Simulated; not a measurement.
Gas-phase electronic energies from the program, PBE0-D4/def2-TZVP geometries. CBS: MP2 limit from def2 TZ/QZ plus the TZ coupled-cluster correction, frozen cores. This one scheme is used for every species. Functionals use def2-TZVPP. B3LYP here is the variant with VWN-RPA as its local correlation; programs differ in this. Each species was taken in one conformer, which may not be the lowest.

`N#C[SiH](F)Cl` + `NBO` → `N#CB(N)O` + `F[SiH2]Cl`  (formal exchange of groups at a C–Si bond)

| level | ΔE (kJ/mol) |
| --- | --- |
| B3LYP-D4 | -26.2 |
| ωB97X-V | -26.1 |
| ωB97M-V | -25.3 |
| B3LYP | -27.5 |
| r2SCANh | -27.3 |
| RPA@PBE/def2-TZVPP | -22.6 |
| SCS-MP2/def2-QZVPP | -22.1 |
| MP2/CBS(def2) | -21.6 |

Problem. What does CCSD(T)/CBS give? (Best estimate.)

Solution. Computed: -23.1 kJ/mol. The listed levels differ from it by -3.1, -3.0, -2.2, -4.4, -4.2, 0.5, 1.0, 1.5 kJ/mol.

Problem. What do rigid-rotor, harmonic-oscillator terms from PBE0-D4/def2-TZVP frequencies (298.15 K, 1 bar) make of the CCSD(T)/CBS value? (Estimate.)

Solution. The program gave: ΔZPE = -0.5 kJ/mol, ΔH = -24.6 kJ/mol, ΔS = -2 J/(mol·K), ΔG = -24.0 kJ/mol.

Largest T1 diagnostic among the species: 0.013.

In def2-TZVPP, CCSD(T) changes the Hartree–Fock value by +5.4 kJ/mol (the triples alone add +0.8 kJ/mol) and MP2 changes it by +6.8 kJ/mol. At CCSD(T), def2-SVP lies −8.2 kJ/mol from the extrapolated value and def2-TZVPP −0.7 kJ/mol.

CCSD(T)/CBS has its own doubt, a few kJ/mol and more with outer-core shells, so smaller differences from it don't rank the levels.

Wall-clock times of runs on species here (5 to 8 atoms): CCSD(T)/def2-SVP single point (4 runs), 1.2 to 3.5 s each; wB97X-V/def2-TZVPP single point (4 runs), 3.8 to 8 s each; MP2/def2-QZVPP single point (2 runs), 13 to 18 s each; PBE0-D4/def2-TZVP vibrational analysis (4 runs), 21 s to 1.7 min each. They ran on 2 threads of AMD EPYC 7R13 or Arm Neoverse V1 (where recorded). Some hosts were shared with other jobs. The program was a development build.
